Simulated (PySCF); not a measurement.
Computed magnetic data of one metal complex (SC-NEVPT2 in the d shell, PySCF, with spin-orbit coupling):

| T / K | χT / cm³ K mol⁻¹ | μeff / μB |
| --- | --- | --- |
| 2 | 4.385 | 5.92 |
| 5 | 4.385 | 5.92 |
| 10 | 4.385 | 5.92 |
| 20 | 4.385 | 5.92 |
| 30 | 4.385 | 5.92 |
| 50 | 4.385 | 5.92 |
| 75 | 4.385 | 5.92 |
| 100 | 4.385 | 5.92 |
| 150 | 4.385 | 5.92 |
| 200 | 4.385 | 5.92 |
| 250 | 4.385 | 5.92 |
| 300 | 4.385 | 5.92 |

Powder magnetisation at 2 K: 1.84 μB at 0.5 T, 3.13 μB at 1 T, 4.30 μB at 2 T, 4.70 μB at 3 T, 4.93 μB at 5 T, 4.99 μB at 7 T.

Question: Which of these complexes, all computed at model or optimised geometries, gave the data?
A. [Fe(NCO)4]- (d5, tetrahedral)
B. [Fe(H2O)5]3+ (d5, trigonal bipyramidal)
C. MnI2 (d5, linear)
D. cis-MnF2(NH3)4 (d5, octahedral)

Answer: A. [Fe(NCO)4]- (d5, tetrahedral) has NEVPT2: 2S+1 = 6, 5.92 μB at 300 K, 5.92 μB at 10 K, 4.99 μB at 7 T. The others: cis-MnF2(NH3)4 (d5, octahedral) has NEVPT2: 2S+1 = 6, 5.92 μB at 300 K, 5.92 μB at 10 K, 4.99 μB at 7 T; [Fe(H2O)5]3+ (d5, trigonal bipyramidal) has NEVPT2: 2S+1 = 6, 5.92 μB at 300 K, 5.91 μB at 10 K, 4.93 μB at 7 T; MnI2 (d5, linear) has NEVPT2: 2S+1 = 6, 5.92 μB at 300 K, 5.92 μB at 10 K, 4.95 μB at 7 T.

Timing: 4 timed runs behind this (inputs of 3 to 19 atoms) took 17 to 46 s of wall time each, on one thread of various Arm Neoverse and Intel Xeon processors. The hosts were shared with other jobs, which can slow a run.
